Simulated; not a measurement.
Th VI, configuration [Hg] 6p5. Calculated with a radial shooting solver on a logarithmic mesh with Libxc functionals: scalar-relativistic Kohn-Sham, LDA (Slater exchange, Perdew-Wang correlation), spin-unpolarised, spherical densities, point nucleus.

Normalised radial functions P(r) = r R(r), r in bohr:

```
   r/bohr * 5d (the largest magnitude, 1.21, reaches the edge; | marks zero)
 0.001158                             *
 0.001348                             *
 0.001556                             *
 0.001798                             *
 0.002076                             *
 0.002417                             *
 0.002791                             *
 0.003223                             *
 0.003723                             *
 0.004334                             *
 0.005005                             *
  0.00578                             *
 0.006675                             *
 0.007771                             *
 0.008975                             *
  0.01036                             *
  0.01197                             *
  0.01394                             *
  0.01609                             |*
  0.01859                             |*
  0.02146                             |*
  0.02499                             | *
  0.02886                             |  *
  0.03333                             |  *
  0.03849                             |   *
  0.04481                             |     *
  0.05175                             |      *
  0.05976                             |       *
  0.06902                             |        *
  0.08035                             |         *
   0.0928                             |         *
   0.1072                             |        *
   0.1238                             |      *
   0.1441                             |  *
   0.1664                            *|
   0.1922                       *     |
   0.2219                  *          |
   0.2584               *             |
   0.2984              *              |
   0.3446                 *           |
    0.398                       *     |
   0.4633                             |  *
   0.5351                             |           *
    0.618                             |                   *
   0.7137                             |                        *
   0.8308                             |                          *
   0.9595                             |                         *
    1.108                             |                     *
     1.28                             |               *
     1.49                             |          *
    1.721                             |      *
    1.987                             |   *
    2.295                             | *
    2.672                             |*
    3.085                             *
    3.563                             *
    4.115                             *
    4.791                             *
    5.533                             *
```

5d: eigenvalue -138.24 eV, 2 radial nodes at r = 0.161, 0.443 bohr, <r> = 0.925 bohr, 90 % of the charge inside 1.35 bohr.

Timing: the calculation behind this took 0.16 s of wall time on one thread (processor not recorded).
